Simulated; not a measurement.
**Abstraction of H: C2H3ClGe + GaH(CH3) → GeH2(CC)Cl + GaH2(CH3)**

Species: C2H3ClGe `C#[C][GeH2][Cl]`, singlet; GaH(CH3), doublet; GeH2(CC)Cl, doublet; GaH2(CH3), singlet. A radical takes H: the energy is the difference in strength between the C–H bond broken and the Ga–H bond made.

Shapes, held fixed at every level: PBE0-D4/def2-TZVP. Programs: an electronic-structure code. Electronic energies: no zero-point or thermal term.

**Question.** Estimate ΔE of this reaction.

**Answer.** B2PLYP/def2-TZVPP gives ΔE = +231.5 kJ/mol; the levels span +169.7 to +243.3. The median of the levels is +218.6. No measured value is set beside it here. Spin contamination: GeH2(CC)Cl (⟨S²⟩ up to 1.16). Open shells run unrestricted. Relativity is left out for Ga, Ge. Outer-core shells of Ga, Ge are correlated, in sets that cover them unevenly. Core time is wall time times threads, on shared x86 and Arm servers, and rough.

| level | kind | ΔE (kJ/mol) | core time (sum over the molecules) |
| --- | --- | --- | --- |
| HF/def2-SVP | Hartree–Fock | +169.7 | – |
| HF/def2-TZVPP | Hartree–Fock | +176.8 | – |
| SPW92/def2-TZVPP | LDA | +243.3 | 22 s |
| r2SCAN-D4/def2-TZVPP | meta-GGA | +218.4 | 58 s |
| r2SCAN0-D4/def2-TZVPP | global hybrid | +218.6 | 82 s |
| wB97M-V/def2-TZVPP | range-separated hybrid | +236.0 | 3.4 min |
| B2PLYP/def2-TZVPP | double hybrid | +231.5 | 91 s |

Time and hardware: 31 timed runs behind this (inputs of 6 to 7 atoms) took 0.6 s to 4.6 min of wall time each (median 3.7 s), on 2 to 4 threads of Arm Neoverse V1 (where recorded). Among them: r2SCAN0-D4/def2-TZVPP single point (4 runs), 2.1 to 16 s each; PBE0-D4/def2-TZVP vibrational analysis (3 runs), 37 to 96 s each. This isn't a like-for-like benchmark. Some hosts were shared, and the program was a development build.
